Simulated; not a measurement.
Species: C2H2Cl2, charge 0, multiplicity 1. SMILES: Cl/C=C\Cl
Geometry: optimised at B3LYP-D3(BJ)/def2-TZVP.

Computed values are from the program. Correlated levels leave the core frozen unless marked. Open shells are spin-unrestricted. No spin-orbit coupling. Non-relativistic. CBS marks a two-point X^-3 extrapolation of the correlation energy; Hartree-Fock from the larger set. [CCSD(T)-MP2]/basis is that difference in the basis named.

* **atomisation energy De**: 520.2 kcal/mol at CCSD(T)/CBS(cc-pV(T+d)Z,cc-pV(Q+d)Z)
* **vertical ionisation energy (to the doublet)**: 9.98 eV at RI-MP2/CBS(aug-cc-pV(T+d)Z,aug-cc-pV(Q+d)Z)+[CCSD(T)-MP2]/aug-cc-pV(T+d)Z
* **vertical triplet-singlet gap**: 4.29 eV at RI-MP2/CBS(aug-cc-pV(T+d)Z,aug-cc-pV(Q+d)Z)+[CCSD(T)-MP2]/aug-cc-pV(T+d)Z
* **total energy**: -996.8222 Eh at CCSD(T)/CBS(cc-pV(T+d)Z,cc-pV(Q+d)Z)
* **dipole moment**: 1.87 D at CCSD(T)/aug-cc-pV(D+d)Z
* **T1 diagnostic**: 0.011 at CCSD/cc-pV(Q+d)Z
* **measured enthalpy of formation, 298 K**: 1.1 kcal/mol (CRC Handbook, as tabulated in the package chemicals; older table, unchecked)
* **measured dipole moment**: 1.90 D (NIST CCCBDB, as tabulated in the package chemicals; older table, unchecked)
